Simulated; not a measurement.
Species: Os+. Configuration: [Xe] 4f14 5d6 6s1. Calculated with a radial shooting solver on a logarithmic mesh with Libxc functionals: scalar-relativistic Kohn-Sham, PBEsol, spin-unpolarised, spherical densities, finite nucleus; Fermi nuclear charge, rms radius 5.4126 fm.

X-ray form factor f0, the Fourier transform of the density (f0(0) = 75):

sin(theta)/lambda (1/angstrom),f0 (electrons)
0.05,74.055
0.1,71.527
0.15,68.081
0.2,64.312
0.25,60.567
0.3,56.995
0.4,50.537
0.5,45.002
0.6,40.272
0.8,32.609
1,26.712
1.25,21.410
1.5,17.988
2,14.171

Time and hardware: the run behind this took 0.15 s of wall time on one thread (processor not recorded).
